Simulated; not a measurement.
A set of 12 reactions (hydrogenolysis), with CCSD(T)/CBS values in kJ/mol:

```csv
reaction,ΔE
`C[O][Ge]([F])([F])[F]` + H₂ → `C[O][GeH]([F])[F]` + H–F,27.6
`BOCCS` + H₂ → `CCS` + `BO`,-97.5
`F[SiH](Cl)C#C[SiH2]Cl` + H₂ → `C#C[SiH](F)Cl` + `[SiH3]Cl`,16.4
`CSC(N)F` + H₂ → `CSCN` + H–F,-72.7
`NC([SiH3])N[SiH3]` + H₂ → `NCN[SiH3]` + SiH₄,-48.2
`BC(=N)F` + H₂ → `N=CF` + BH₃,-10.2
`N[Si](N)(N)Cl` + H₂ → `N[SiH](N)N` + HCl,93.6
`N[SiH2][Al]([OH])[Cl]` + H₂ → `[OH][Al]([SiH3])[Cl]` + NH₃,9.5
`[I][Al]1[CH2][AlH]1` + H₂ → `[CH2]1[AlH][AlH]1` + HI,154.4
`[CH3][Sb]([NH2])[OH]` + H₂ → `[CH3][SbH][NH2]` + H₂O,15.6
`C/N=C\[Se]C` + H₂ → `C[SeH]` + `C=NC`,-29.8
`N=C1[C@@H](F)[C@@H]1F` + H₂ → `N=C1CC1F` + H–F,-130.3
```

Calculated with an electronic-structure code (gas phase, PBE0-D4/def2-TZVP geometries, no zero-point term in ΔE). CCSD(T)/CBS is the MP2 limit (def2-TZVPP, def2-QZVPP) plus CCSD(T) − MP2 in def2-TZVPP, frozen cores. This one scheme is used for every species. Functionals use def2-TZVPP. def2 core potentials past Kr. For Ge, I, Sb, Se outer-core shells are correlated without core-valence functions, which leaves a few kJ/mol of doubt a bond. Scalar relativity is left out up to krypton. One conformer a species, not always the lowest.

(1) Give the mean, mean absolute and largest difference (level minus CCSD(T)/CBS, kJ/mol) for: PBE-D4, r2SCAN-D4, PBE0-D4, ωB97X-V, ωB97M-V, B2PLYP, PBE, r2SCAN, PBE0, MP2/def2-TZVPP, CCSD/def2-TZVPP, MP2/def2-QZVPP, SCS-MP2/def2-QZVPP, MP2/CBS(def2). (An estimate is asked.)

The largest T1 diagnostic in the set is 0.014, for `BC(=N)F` (customary mark 0.02).

CCSD(T)/CBS is a level of theory with its own doubt, and the functionals carry their triple-zeta basis error, so these figures describe this set and don't rank the functionals.

## Answers

(1) The program gave:
```csv
level,mean,mean absolute,largest
PBE-D4,6.0,6.7,17.1
r2SCAN-D4,7.4,7.4,18.3
PBE0-D4,0.1,3.5,-9.4
ωB97X-V,0.5,6.3,16.2
ωB97M-V,1.2,4.6,13.9
B2PLYP,-1.6,5.2,-11.3
PBE,1.3,6.0,16.0
r2SCAN,6.1,6.2,18.1
PBE0,-4.1,6.2,-12.4
MP2/def2-TZVPP,3.0,4.3,10.3
CCSD/def2-TZVPP,-6.6,7.6,-13.3
MP2/def2-QZVPP,4.1,5.9,12.3
SCS-MP2/def2-QZVPP,0.3,2.4,7.4
MP2/CBS(def2),4.8,7.0,15.7
```

Wall-clock times of runs on species here (2 to 15 atoms): PBE-D4/def2-TZVPP single point (35 runs), 0.1 to 17 s each on 2 to 4 threads, plus one NVIDIA H100 GPU for 2 of the runs; PBE0-D4/def2-TZVP vibrational analysis (28 runs), 0.15 s to 3.4 min each on 2 to 4 threads, plus one NVIDIA H100 GPU for one of the runs. They ran on various AMD EPYC, Arm Neoverse and Intel Xeon processors (where recorded). Some hosts and some GPUs were shared, so the times are rough. The program was a development build.
